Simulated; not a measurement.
Species: Co. Configuration: [Ar] 3d7 4s2.

All-electron calculation, Dirac Kohn-Sham, BLYP, spin-unpolarised, spherical densities, finite nucleus; open shells fill j = l - 1/2 first; Fermi nuclear charge, rms radius 3.7875 fm. Program: a radial shooting solver on a logarithmic mesh with Libxc functionals.

Energy parts (hartree):
| part | energy |
|---|---|
| total | -1393.51962 |
| kinetic | 1414.53784 |
| electron-nucleus | -3341.06883 |
| Hartree | 592.70689 |
| exchange-correlation | -59.69552 |

Orbitals (lengths in bohr, moments of r in powers of bohr; r(max) is where P^2 peaks):
| orbital | occ. | eigenvalue (hartree) | r(max) | <1/r> |
|---|---|---|---|---|
| 1s1/2 | 2 | -279.0597 | 0.03678 | 27.03 |
| 2s1/2 | 2 | -33.02774 | 0.2132 | 5.837 |
| 2p1/2 | 2 | -28.65904 | 0.1702 | 5.788 |
| 2p3/2 | 4 | -28.11376 | 0.1727 | 5.676 |
| 3s1/2 | 2 | -3.75056 | 0.6683 | 1.839 |
| 3p1/2 | 2 | -2.44885 | 0.6727 | 1.709 |
| 3p3/2 | 4 | -2.38045 | 0.6802 | 1.682 |
| 3d3/2 | 4 | -0.30117 | 0.6647 | 1.288 |
| 3d5/2 | 3 | -0.29410 | 0.6674 | 1.280 |
| 4s1/2 | 2 | -0.19888 | 2.304 | 0.4519 |

The highest occupied level is 4s1/2 at -5.412 eV. The density falls to 0.001 e/bohr^3 at r = 4.39 bohr. The electron density at the nucleus is 1.724e+04 e/bohr^3. For comparison, the ionisation energy in NIST's Atomic Spectra Database is 7.881 eV (measured). In exact Kohn-Sham theory the highest level is minus the ionisation energy, but local and semilocal functionals leave it too shallow, through self-interaction and a potential that decays too fast; potentials with the right tail come closer.

Beside tabulated values, note that spin-unpolarised runs miss the spin-polarisation part of the exchange energy of open shells.

The calculation behind this took 0.13 s on one thread (processor not recorded).
